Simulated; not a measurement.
Consider the formal loss of a carbene: `C[O][Mo](=[NH])(=[NH])[F]` → `[CH2]` (triplet) + `[NH]=[Mo](=[NH])([OH])[F]`.

Program: an electronic-structure code. Geometries: PBE0-D4/def2-TZVP. ΔE: electronic, gas phase. CCSD(T)/CBS is the MP2 limit (def2-TZVPP, def2-QZVPP) plus CCSD(T) − MP2 in def2-TZVPP, frozen cores. This one scheme is used for every species. Functionals use def2-TZVPP. HSE06 is defined as in plane-wave codes. Triplets are unrestricted, without spin–orbit coupling. Elements past krypton have def2 core potentials. For Mo outer-core shells are correlated without core-valence functions, which leaves a few kJ/mol of doubt a bond. One conformer a species, not always the lowest.

```
        level  ΔE (eV)
    revPBE-D4     3.99
       B97M-V     4.06
 CAM-B3LYP-D4     4.06
      ωB97X-V     4.16
      r2SCANh     3.77
        HSE06     3.96
 MP2/def2-SVP     4.06
HF/def2-TZVPP     2.58
```

Task: What does CCSD(T)/CBS give? (Best estimate.)

Result: the program gave: +4.02 eV. The listed levels differ from it by -0.03, 0.04, 0.04, 0.14, -0.25, -0.06, 0.04, -1.44 eV.

Largest T1 diagnostic among the species: 0.022, so the coupled-cluster value is less sure than usual.

In def2-TZVPP, CCSD(T) changes the Hartree–Fock value by +1.35 eV (the triples alone add +0.13 eV) and MP2 changes it by +1.46 eV. From BLYP to BHLYP (50 % exact exchange), in def2-TZVPP and without D4, ΔE moves by −0.10 eV.

CCSD(T)/CBS has its own doubt, a few kJ/mol and more with outer-core shells, so smaller differences from it don't rank the levels.

Wall-clock times of runs on species here (3 to 11 atoms): revPBE-D4/def2-TZVPP single point (3 runs), 0.46 to 3.3 s each on 2 to 4 threads; B3LYP-D4/def2-TZVPP single point (3 runs), 0.66 to 8 s each on 2 to 4 threads; CCSD(T)/def2-QZVPP single point, 5.5 s on 2 threads; PBE0-D4/def2-TZVP vibrational analysis (3 runs), 1.9 s to 3.7 min each on 2 to 4 threads. They ran on various AMD EPYC, Arm Neoverse and Intel Xeon processors. The hosts were shared with other jobs. The program was a development build.
